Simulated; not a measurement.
Q: The mean radii <r> (bohr) of the occupied orbitals of an atom or ion are listed with their occupations. All-electron calculation, Dirac Kohn-Sham, Slater X-alpha with alpha = 0.707, spin-unpolarised, spherical densities, finite nucleus; Fermi nuclear charge, rms radius of each element as measured or else 0.836 A^(1/3) + 0.57 fm. Program: a radial shooting solver on a logarithmic mesh with Libxc functionals.

| orbital | occ. | <r> |
|---|---|---|
| 1s1/2 | 2 | 0.01367 |
| 2s1/2 | 2 | 0.05657 |
| 2p1/2 | 2 | 0.04576 |
| 2p3/2 | 4 | 0.05598 |
| 3s1/2 | 2 | 0.1473 |
| 3p1/2 | 2 | 0.1382 |
| 3p3/2 | 4 | 0.1566 |
| 3d3/2 | 4 | 0.1350 |
| 3d5/2 | 6 | 0.1404 |
| 4s1/2 | 2 | 0.3201 |
| 4p1/2 | 2 | 0.3182 |
| 4p3/2 | 4 | 0.3548 |
| 4d3/2 | 4 | 0.3514 |
| 4d5/2 | 6 | 0.3624 |
| 4f5/2 | 6 | 0.3515 |
| 4f7/2 | 8 | 0.3570 |
| 5s1/2 | 2 | 0.6671 |
| 5p1/2 | 2 | 0.6936 |
| 5p3/2 | 4 | 0.7731 |
| 5d3/2 | 4 | 0.8666 |
| 5d5/2 | 6 | 0.8950 |
| 6s1/2 | 2 | 1.466 |
| 6p1/2 | 2 | 1.629 |
| 6p3/2 | 4 | 1.845 |
| 5f5/2 | 1.28571 | 1.393 |
| 5f7/2 | 1.71429 | 1.427 |

Name the element and its charge. Open shells, if any, are shared by 2j + 1.

A: Z = 92, uranium, charge +3: U3+ in [Rn] 5f3. The 1s radius gives Z: for a bare nucleus <r> = (2 gamma + 1)/(2Z) with gamma = sqrt(1 - (Z/c)^2), 0.01349 bohr for Z = 92, and screening makes it slightly larger (0.01367 here). The occupations add up to 89, and the charge is Z minus that.

The calculation behind this took 0.17 s of wall time on one thread (processor not recorded).
